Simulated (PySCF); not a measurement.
Here is a job for PySCF.
```python
from pyscf import gto, scf, dft, tdscf

mol = gto.Mole()
mol.atom = '''
    Ge   -0.09036411   -0.55148126    0.02652786
    O     1.59043863   -0.61228643   -0.38866941
    Cl   -0.64535108    1.47240497    0.11542860
    H    -0.74033076   -1.27278969   -1.11330856
    H    -0.32096284   -1.19791063    1.37198923
    H     2.20040467   -0.01449262    0.03949708
'''
mol.basis = '6-31g'
mol.verbose = 4
mol.build()

mf = dft.RKS(mol)
mf.xc = 'blyp'
mf.kernel()
td = mf.TDA()
td.nstates = 10
td.kernel()
td.analyze()
```

### Question
Estimate the total energy that BLYP/6-31G, TDA in PySCF returns for this input.

### Answer
-2613.8777 Eh

### Question
What is the computed HOMO-LUMO gap (BLYP/6-31G, TDA)?

### Answer
6.24 eV

### Question
What dipole moment does BLYP/6-31G, TDA give?

### Answer
1.52 D

### Question
Estimate the number of basis functions that BLYP/6-31G, TDA returns for this input.

### Answer
55

### Question
What is the computed nuclear repulsion energy (BLYP/6-31G, TDA)?

### Answer
285.2471 Eh

### Question
Give the six lowest of the ten excitation energies found at the level BLYP/6-31G, TDA.

### Answer
6.47, 6.70, 6.92, 7.04, 7.08, 7.38 eV
